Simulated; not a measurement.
Species: Rf2+. Configuration: [Hg] 5f14 6p5 6d1 7s2 (not the ground configuration).

All-electron calculation, scalar-relativistic Kohn-Sham, BLYP, spin-polarised, spherical densities, finite nucleus; open shells are filled with parallel spins first (spin-orbit coupling, left out, can overturn this in heavy ions); Fermi nuclear charge, rms radius 5.95 fm (estimated from 0.836 A^(1/3) + 0.57 fm). Program: a radial shooting solver on a logarithmic mesh with Libxc functionals.

Energy parts (Ry):
| part | energy |
|---|---|
| total | -76920.8366 |
| kinetic | 96207.8010 |
| electron-nucleus | -199840.9023 |
| Hartree | 27898.7888 |
| exchange-correlation | -1186.5241 |

Orbitals (lengths in bohr, moments of r in powers of bohr; r(max) is where P^2 peaks):
\begin{tabular}{lrrrrr}
orbital & occ. & eigenvalue (Ry) & r(max) & <r> & <1/r> \\ \hline
1s up & 1 & -11589.21 & 0.006353 & 0.01124 & 156.3 \\
1s down & 1 & -11589.21 & 0.006353 & 0.01124 & 156.3 \\
2s up & 1 & -2278.735 & 0.03947 & 0.04712 & 36.93 \\
2s down & 1 & -2278.731 & 0.03947 & 0.04712 & 36.93 \\
2p up & 3 & -1796.070 & 0.03521 & 0.04576 & 28.36 \\
2p down & 3 & -1796.065 & 0.03521 & 0.04576 & 28.36 \\
3s up & 1 & -598.3032 & 0.1129 & 0.1222 & 13.40 \\
3s down & 1 & -598.3007 & 0.1129 & 0.1222 & 13.40 \\
3p up & 3 & -467.8664 & 0.1190 & 0.1295 & 11.05 \\
3p down & 3 & -467.8638 & 0.1190 & 0.1295 & 11.05 \\
3d up & 5 & -375.6979 & 0.09803 & 0.1187 & 10.07 \\
3d down & 5 & -375.6947 & 0.09803 & 0.1187 & 10.07 \\
4s up & 1 & -164.1790 & 0.2503 & 0.2615 & 5.875 \\
4s down & 1 & -164.1741 & 0.2503 & 0.2615 & 5.875 \\
4p up & 3 & -121.8122 & 0.2739 & 0.2876 & 4.963 \\
4p down & 3 & -121.8072 & 0.2740 & 0.2876 & 4.963 \\
4d up & 5 & -86.68586 & 0.2764 & 0.2969 & 4.466 \\
4d down & 5 & -86.68040 & 0.2764 & 0.2969 & 4.466 \\
4f up & 7 & -52.09104 & 0.2349 & 0.2851 & 4.123 \\
4f down & 7 & -52.08595 & 0.2349 & 0.2851 & 4.123 \\
5s up & 1 & -40.09318 & 0.5050 & 0.5252 & 2.745 \\
5s down & 1 & -40.08246 & 0.5050 & 0.5252 & 2.745 \\
5p up & 3 & -26.32783 & 0.5694 & 0.5997 & 2.303 \\
5p down & 3 & -26.31854 & 0.5695 & 0.5997 & 2.303 \\
5d up & 5 & -14.05591 & 0.6317 & 0.6882 & 1.942 \\
5d down & 5 & -14.04378 & 0.6317 & 0.6877 & 1.943 \\
5f up & 7 & -2.88080 & 0.7416 & 0.9320 & 1.414 \\
5f down & 7 & -2.84604 & 0.7405 & 0.9268 & 1.421 \\
6s up & 1 & -7.27474 & 1.045 & 1.136 & 1.176 \\
6s down & 1 & -7.21140 & 1.043 & 1.133 & 1.181 \\
6p up & 3 & -4.00774 & 1.274 & 1.430 & 0.9053 \\
6p down & 2 & -3.92268 & 1.271 & 1.429 & 0.9072 \\
6d up & 1 & -1.46376 & 1.772 & 2.151 & 0.5877 \\
6d down & 0 & -1.39008 & 1.785 & 2.189 & 0.5785 \\
7s up & 1 & -1.56611 & 2.487 & 2.762 & 0.4570 \\
7s down & 1 & -1.52129 & 2.509 & 2.798 & 0.4497 \\
\end{tabular}

The highest occupied level is 6d up at -19.915 eV. The electron density at the nucleus is 1.952e+07 e/bohr^3 (large components only). The spin density at the nucleus is -10.64 e/bohr^3 (1s -4.52, 2s 0.66, 3s 2.53, 4s 1.20, 5s 3.27, 6s -50.27, 7s 36.49). Summed over all electrons, <r^2> = 63.13 bohr^2, which gives a Langevin (diamagnetic) susceptibility term of -50 x 10^-6 cm^3/mol.

The calculation behind this took 0.48 s on one thread (processor not recorded).
